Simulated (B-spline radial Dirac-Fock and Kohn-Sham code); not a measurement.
What relativity does to the binding energies of Th⁶⁴⁺

System: the Th⁶⁴⁺ ion, configuration [Ar] 3d8.

Both columns are ΔSCF binding energies of the configuration average from a radial finite-basis atomic code: non-relativistic Hartree-Fock with a point nucleus, and Dirac-Fock with a finite nucleus and the Coulomb interaction alone, averaged over the two j levels with weights 2j+1.

```csv
shell,Hartree-Fock (eV),Dirac-Fock (eV),shift (eV),shift (%)
1s,100802.4,114721.8,+13919.44,+13.81
2s,20926.5,24843.4,+3916.91,+18.72
2p,20368.7,21780.4,+1411.75,+6.93
3s,8025.3,9144.4,+1119.05,+13.94
3p,7768.8,8247.9,+479.13,+6.17
3d,7334.1,7385.1,+50.99,+0.70
```

Relativity binds 1s, 2s, 2p, 3s, 3p, 3d more strongly, among those listed most of all 2s in relative terms.

Values without a named source are computed, but for edge energies of neutral atoms, which are taken from tables.
